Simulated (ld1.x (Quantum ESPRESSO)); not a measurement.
Pseudopotential generation for Am (Z = 95): PAW, LDA (PZ), scalar-relativistic.

ld1.x (Quantum ESPRESSO) 7.5 was run on this input:

```
&input
   title='Am', zed=95., rel=1, dft='PZ', iswitch=3,
   config='[Rn] 5f6 6d1 7s2 7p0',
   nld=3, rlderiv=4.70, eminld=-2.0, emaxld=5.0, deld=0.02
 /
 &inputp
   pseudotype=3, lpaw=.true., tm=.true., lloc=-1, rcloc=3.75,
   nlcc=.true., new_core_ps=.true., rcore=1.55,
   which_augfun='PSQ', rmatch_augfun_nc=.true.,
   file_pseudopw='Am.UPF', file_wfcaegen='ae.wfc', file_wfcncgen='nc.wfc', file_beta='beta', file_chi='chi', file_wfcusgen='us.wfc'
 /
6
7S  1  0   2.00   0.00  2.10  2.85  0.0
7S  1  0   0.00   3.50  2.10  2.85  0.0
7P  2  1   0.00   0.00  3.40  4.35  0.0
7P  2  1   0.00   0.40  3.40  4.35  0.0
6D  3  2   1.00   0.00  3.05  4.15  0.0
6D  3  2   0.00   1.45  3.05  4.15  0.0
 &test
   configts(1)='6d1 7s2 7p0'
 /
```

Command:

```bash
ld1.x < Am.in > Am.out
```

Output (shortened: banner, matrices, multipoles, cross overlaps and the repeated all-electron block are left out):

```
[... start of the log left out ...]

       r > 1.56 : true rho core
      Core charge pseudized with two Bessel functions
      Integrated core pseudo-charge :  22.46
      Wfc-us  7S rcutus= 2.847  Estimated cut-off energy=    14.87 Ry
      Wfc-us  7S rcutus= 2.847  Estimated cut-off energy=    10.81 Ry
      Wfc-us  7P rcutus= 4.354  Estimated cut-off energy=     3.86 Ry
      Wfc-us  7P rcutus= 4.354  Estimated cut-off energy=     4.72 Ry
      Wfc-us  6D rcutus= 4.142  Estimated cut-off energy=     6.80 Ry
      Wfc-us  6D rcutus= 4.142  Estimated cut-off energy=     6.93 Ry

     Required augmentation: PSQ   radius:    4.350000

     Q pseudized with Bessel functions
     Expected ecutrho=      54.9715 due to l1=  0   l2=  2

     Estimated PAW energy = -972.063426 Ryd

     ------------------- End of pseudopotential generation -------------------

     Computing logarithmic derivative in   4.72276

       Warning: n=1, l=0 expected 0 nodes, found 1
       Setting wfc to zero for this iteration
       (This warning will only be printed once per wavefunction)

       Zero norm: self consistency problem; state:  2 (l=  0, j=0.0)

 %%%%%%%%%%%%%%%%%%%%%%%%%%%%%%%%%%%%%%%%%%%%%%%%%%%%%%%%%%%%%%%%%%%%%%%%%%%%%%
     Error in routine new_paw_hamiltonian (1):
     negative rho
 %%%%%%%%%%%%%%%%%%%%%%%%%%%%%%%%%%%%%%%%%%%%%%%%%%%%%%%%%%%%%%%%%%%%%%%%%%%%%%

     stopping ...
```

The run stopped because the pseudo-density turned negative during the self-consistent test, most likely because a state had been found with a wrong node count and its wave set to zero before.

The run took about 0.74 s on one core of a shared server CPU.
